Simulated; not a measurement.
Md2+, configuration [Rn] 5f12 7s1 (not the ground configuration).

Calculated with a radial shooting solver on a logarithmic mesh with Libxc functionals: scalar-relativistic Kohn-Sham, BLYP, spin-polarised, spherical densities, point nucleus; open shells are filled with parallel spins first (spin-orbit coupling, left out, can overturn this in heavy ions).

Energy parts (hartree):
total: -35654.5171
kinetic: 44096.7125
electron-nucleus: -92194.5666
Hartree: 13005.4700
exchange-correlation: -562.1331

Orbitals (lengths in bohr, moments of r in powers of bohr):
orbital  occ.  eigenvalue (hartree)      <r^2>
1s up       1             -5392.088  0.0001975
1s down     1             -5392.087  0.0001975
2s up       1             -1046.806   0.002916
2s down     1             -1046.806   0.002916
2p up       3             -834.9155   0.002774
2p down     3             -834.9148   0.002774
3s up       1             -272.4222    0.01875
3s down     1             -272.4108    0.01875
3p up       3             -214.9238    0.02105
3p down     3             -214.9115    0.02105
3d up       5             -172.6675    0.01770
3d down     5             -172.6577    0.01770
4s up       1             -73.54854    0.08492
4s down     1             -73.54094    0.08492
4p up       3             -54.87700     0.1024
4p down     3             -54.87067     0.1023
4d up       5             -38.77728     0.1106
4d down     5             -38.77016     0.1106
4f up       7             -22.60042     0.1041
4f down     7             -22.58929     0.1041
5s up       1             -17.57209     0.3444
5s down     1             -17.53858     0.3439
5p up       3             -11.57264     0.4479
5p down     3             -11.53032     0.4474
5d up       5              -6.03023     0.6018
5d down     5              -5.98219     0.6014
5f up       7              -0.99300      1.306
5f down     5              -0.94678      1.322
6s up       1              -3.05626      1.643
6s down     1              -3.01611      1.650
6p up       3              -1.65650      2.665
6p down     3              -1.62563      2.676
7s up       1              -0.67148      10.29
7s down     0              -0.64570      10.46

The highest occupied level is 7s up at -18.272 eV. Spin moment in Bohr magnetons: 3.

Timing: the calculation behind this took 0.53 s of wall time on one thread (processor not recorded).
